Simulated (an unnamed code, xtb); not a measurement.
# A geometry optimisation of C2H6F2Sn with r2SCAN-D4/def2-SVP

The starting geometry of this gas-phase singlet has its atoms placed at random.

```xyz
11

C    -1.5949    1.0039   -1.5631
C    -1.7893    1.3507    0.4686
F     1.4664    0.0334    0.8123
F     0.0474    0.0056    2.2142
Sn   -0.5808   -1.4926   -0.2774
H    -0.1851    0.7157   -1.4588
H     0.1680   -1.9208    0.9438
H    -0.0973    0.1688    1.1956
H     0.4177   -1.0659   -1.4617
H     2.3216   -0.0830    0.7445
H    -1.2346    1.6192   -0.3099
```

Problem. Guess where an optimisation with r2SCAN-D4/def2-SVP ends from this start.

Solution. It loosens into C2H4Sn + FH + FH, which stay close as a complex. Distances that change by over a tenth: Sn5–H7 (1.50 → 1.77 Å). Contacts that open: C2–H11 (0.99 → 2.11 Å). Contacts that close: C1–C2 (2.07 → 1.31 Å), C1–H6 (1.44 → 1.10 Å), C1–H11 (1.44 → 1.10 Å), C2–Sn5 (3.18 → 2.06 Å).

The energy falls by 13.00 eV over 61 steps:

```csv
step,E − E(last) (eV)
1,12.996
8,2.579
14,1.510
21,0.687
28,0.542
34,0.445
41,0.012
48,0.002
54,0.000
61,0.000
```

Final geometry (Å):

| atom | x (Å) | y (Å) | z (Å) |
| --- | --- | --- | --- |
| C | -0.9600 | 1.5217 | -0.7413 |
| C | -0.6447 | 0.2618 | -0.8876 |
| F | 1.8242 | 0.1969 | 1.1748 |
| F | -0.5156 | 0.5751 | 2.1997 |
| Sn | -0.7262 | -1.7097 | -0.2969 |
| H | -0.4710 | 2.2941 | -1.3547 |
| H | 0.9148 | -1.9376 | 0.3134 |
| H | 0.3705 | 0.5747 | 1.8822 |
| H | -0.7509 | -2.7010 | -1.7159 |
| H | 1.5864 | -0.6052 | 0.7261 |
| H | -1.6885 | 1.8642 | 0.0084 |

From the same start GFN2-xTB ends elsewhere, in pieces: C2H5FSn + FH.

From so rough a start the end depends on the optimiser's path, so another program may land elsewhere. The end wasn't checked by frequencies. Atoms past krypton carry core potentials, without spin–orbit terms. Run with the unnamed code, 91 s on 2 threads of Intel(R) Xeon(R) 6975P-C (Granite Rapids), on a shared host.
